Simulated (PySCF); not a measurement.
Isomers of C5H15NSi2, mass 145.074 u with the commonest isotopes. Theory: PBE0/pcSseg-1 in PySCF (dipole) on a GFN2-xTB geometry, gas phase. One conformer each, none proved a minimum here; rigid rotors.

Question: Order these by out-of-plane moment Σ m c² = (Ia + Ib − Ic)/2, largest first.
A. `[CH2:1]=[C:2]([CH3:3])[SiH2:4][CH2:5][N:6]([CH3:7])[SiH3:8]` with C1–C2–Si4–C5 115°, C2–Si4–C5–N6 -62°, Si4–C5–N6–C7 74°
B. `[CH3:1][CH:2]([CH3:3])[N:4]1[SiH2:5][CH2:6][CH2:7][SiH2:8]1` with C1–C2–N4–Si5 97°, C2–N4–Si5–C6 175°, N4–Si5–C6–C7 29°, Si5–C6–C7–Si8 -35°, C6–C7–Si8–N4 27°
C. `[CH3:1][SiH2:2]/[CH:3]=[CH:4]/[SiH2:5][N:6]([CH3:7])[CH3:8]` with C1–Si2–C3–C4 -137°, C3–C4–Si5–N6 142°, C4–Si5–N6–C7 163°
D. `[CH3:1][CH2:2][CH2:3][C@@H:4]1[CH2:5][SiH2:6][NH:7][SiH2:8]1` with C1–C2–C3–C4 -176°, C2–C3–C4–C5 -63°, C3–C4–C5–Si6 -161°, C4–C5–Si6–N7 28°, C5–Si6–N7–Si8 -9°, Si6–N7–Si8–C4 -8°
E. `[CH3:1]/[CH:2]=[CH:3]\[CH2:4][SiH2:5][SiH2:6][NH:7][CH3:8]` with C2–C3–C4–Si5 -96°, C3–C4–Si5–Si6 61°, C4–Si5–Si6–N7 -176°, Si5–Si6–N7–C8 -57°

Answer: A (98.39 u·Å²), B (60.63 u·Å²), E (35.25 u·Å²), C (19.63 u·Å²), D (18.39 u·Å²).

Question: Order these by rotational constant B, smallest first.
A. `[CH3:1][CH2:2][CH2:3][C@@H:4]1[CH2:5][SiH2:6][NH:7][SiH2:8]1` with C1–C2–C3–C4 -176°, C2–C3–C4–C5 -63°, C3–C4–C5–Si6 -161°, C4–C5–Si6–N7 28°, C5–Si6–N7–Si8 -9°, Si6–N7–Si8–C4 -8°
B. `[CH3:1][SiH2:2]/[CH:3]=[CH:4]/[SiH2:5][N:6]([CH3:7])[CH3:8]` with C1–Si2–C3–C4 -137°, C3–C4–Si5–N6 142°, C4–Si5–N6–C7 163°
C. `[CH3:1][CH:2]([CH3:3])[N:4]1[SiH2:5][CH2:6][CH2:7][SiH2:8]1` with C1–C2–N4–Si5 97°, C2–N4–Si5–C6 175°, N4–Si5–C6–C7 29°, Si5–C6–C7–Si8 -35°, C6–C7–Si8–N4 27°
D. `[CH2:1]=[C:2]([CH3:3])[SiH2:4][CH2:5][N:6]([CH3:7])[SiH3:8]` with C1–C2–Si4–C5 115°, C2–Si4–C5–N6 -62°, Si4–C5–N6–C7 74°
E. `[CH3:1]/[CH:2]=[CH:3]\[CH2:4][SiH2:5][SiH2:6][NH:7][CH3:8]` with C2–C3–C4–Si5 -96°, C3–C4–Si5–Si6 61°, C4–Si5–Si6–N7 -176°, Si5–Si6–N7–C8 -57°

Answer: B (451.5 MHz), E (706.6 MHz), A (725.6 MHz), D (763.0 MHz), C (1093 MHz).

Question: Order these by rotational constant A, largest first.
A. `[CH2:1]=[C:2]([CH3:3])[SiH2:4][CH2:5][N:6]([CH3:7])[SiH3:8]` with C1–C2–Si4–C5 115°, C2–Si4–C5–N6 -62°, Si4–C5–N6–C7 74°
B. `[CH3:1][CH2:2][CH2:3][C@@H:4]1[CH2:5][SiH2:6][NH:7][SiH2:8]1` with C1–C2–C3–C4 -176°, C2–C3–C4–C5 -63°, C3–C4–C5–Si6 -161°, C4–C5–Si6–N7 28°, C5–Si6–N7–Si8 -9°, Si6–N7–Si8–C4 -8°
C. `[CH3:1][CH:2]([CH3:3])[N:4]1[SiH2:5][CH2:6][CH2:7][SiH2:8]1` with C1–C2–N4–Si5 97°, C2–N4–Si5–C6 175°, N4–Si5–C6–C7 29°, Si5–C6–C7–Si8 -35°, C6–C7–Si8–N4 27°
D. `[CH3:1][SiH2:2]/[CH:3]=[CH:4]/[SiH2:5][N:6]([CH3:7])[CH3:8]` with C1–Si2–C3–C4 -137°, C3–C4–Si5–N6 142°, C4–Si5–N6–C7 163°
E. `[CH3:1]/[CH:2]=[CH:3]\[CH2:4][SiH2:5][SiH2:6][NH:7][CH3:8]` with C2–C3–C4–Si5 -96°, C3–C4–Si5–Si6 61°, C4–Si5–Si6–N7 -176°, Si5–Si6–N7–C8 -57°

Answer: D (4204 MHz), B (2777 MHz), E (2364 MHz), A (2244 MHz), C (2193 MHz).

| SMILES | point group | Ia (u·Å²) | Ib (u·Å²) | Ic (u·Å²) | κ | μa (D) | μb (D) | μc (D) |
| --- | --- | --- | --- | --- | --- | --- | --- | --- |
| C/C=C\C[SiH2][SiH2]NC | C1 | 213.75 | 715.21 | 858.47 | -0.87 | 0.76 | 0.55 | 0.36 |
| C=C(C)[SiH2]CN(C)[SiH3] | C1 | 225.17 | 662.38 | 690.76 | -0.96 | 0.86 | 0.73 | 0.47 |
| CC(C)N1[SiH2]CC[SiH2]1 | C1 | 230.45 | 462.29 | 571.48 | -0.68 | 0.03 | 0.08 | 0.01 |
| C[SiH2]/C=C/[SiH2]N(C)C | C1 | 120.22 | 1119.29 | 1200.25 | -0.98 | 0.21 | 0.18 | 0.24 |
| CCC[C@@H]1C[SiH2]N[SiH2]1 | C1 | 182.02 | 696.53 | 841.77 | -0.88 | 0.12 | 0.11 | 0.02 |

Time and hardware: 5 timed runs behind this (PBE0/pcSseg-1 NMR shielding; inputs of 23 atoms) took 44 s to 2.7 min of wall time each (median 80 s), on one thread of various Arm Neoverse and Intel Xeon processors. The hosts were shared, so the times are rough.
